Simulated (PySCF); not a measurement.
¹⁵N chemical shifts

How the numbers were obtained: σ from GIAO-PBE0/pcSseg-1, geometry from GFN2-xTB, in PySCF 2.14.0 with density-fitted response routines (one averaged value for each set of equivalent atoms, no relativistic terms, a single conformation, isolated molecule).

Shieldings were converted by a linear fit to measured shifts: ¹⁵N: δ = -148.07 − 0.921σ (rms 6.3 ppm, 71 shifts vs CH3NO2, solution or neat liquid). Occasional misses reach two or three times the rms, and more in compound classes unlike the fitted ones.

Problem. Give the ¹⁵N shifts of `N[Si@@H]1COCO[SiH2]N1`, `Clc1nccs1`, `CCn1ccnn1`, `CCc1cn[nH]n1`, `CCC/C=C\[Si@@H](C#N)C=O`, `Cc1nn[nH]c1C`, `C=CCCc1cnoc1[SiH3]`.

Solution. 
```tsv
compound	environment	δ (ppm)
[NH2:1][Si@@H:2]1[CH2:3][O:4][CH2:5][O:6][SiH2:7][NH:8]1	N8: nitrogen bonded to 2 Si, H, in a 7-membered ring	-367.5
[NH2:1][Si@@H:2]1[CH2:3][O:4][CH2:5][O:6][SiH2:7][NH:8]1	N1: nitrogen bonded to Si, 2 H	-380.0
Clc1nccs1	pyridine-type nitrogen of an azole	-70.2
[CH3:1][CH2:2][n:3]1[cH:4][cH:5][n:6][n:7]1	N7: pyridine-type nitrogen of an azole	-23.7
[CH3:1][CH2:2][n:3]1[cH:4][cH:5][n:6][n:7]1	N6: pyridine-type nitrogen of an azole	-38.5
[CH3:1][CH2:2][n:3]1[cH:4][cH:5][n:6][n:7]1	N3: pyrrole-type ring nitrogen	-142.1
[CH3:1][CH2:2][c:3]1[cH:4][n:5][nH:6][n:7]1	N5: pyridine-type nitrogen of an azole	-57.0
[CH3:1][CH2:2][c:3]1[cH:4][n:5][nH:6][n:7]1	N7: pyridine-type nitrogen of an azole	-66.3
[CH3:1][CH2:2][c:3]1[cH:4][n:5][nH:6][n:7]1	N6: pyrrole-type ring nitrogen	-155.5
CCC/C=C\[Si@@H](C#N)C=O	nitrile nitrogen	-54.4
[CH3:1][c:2]1[n:3][n:4][nH:5][c:6]1[CH3:7]	N4: pyridine-type nitrogen of an azole	-31.0
[CH3:1][c:2]1[n:3][n:4][nH:5][c:6]1[CH3:7]	N3: pyridine-type nitrogen of an azole	-36.8
[CH3:1][c:2]1[n:3][n:4][nH:5][c:6]1[CH3:7]	N5: pyrrole-type ring nitrogen	-158.4
C=CCCc1cnoc1[SiH3]	pyridine-type nitrogen of an azole	12.2
```

Problem. Match the shifts 0.6, -70.2, -115.9, -337.9 ppm to `c1ccc(C2C[SiH2]C2)nc1`, `C#CC[Si@@H]1C[C@H](C#N)[C@@H]1C`, `NCc1cccc(O[SiH3])c1`, `C/N=C/C#CC1=C[SiH2][C@H]1C`.

Solution. 0.6: C/N=C/C#CC1=C[SiH2][C@H]1C (imine nitrogen); -70.2: c1ccc(C2C[SiH2]C2)nc1 (pyridine-type ring nitrogen); -115.9: C#CC[Si@@H]1C[C@H](C#N)[C@@H]1C (nitrile nitrogen); -337.9: NCc1cccc(O[SiH3])c1 (amine nitrogen).

Time and hardware: 11 timed runs behind this (PBE0/pcSseg-1 NMR shielding; inputs of 8 to 21 atoms) took 9.4 s to 2.7 min of wall time each (median 52 s), on one thread of various Arm Neoverse and Intel Xeon processors (where recorded). Some hosts were shared, so the times are rough.
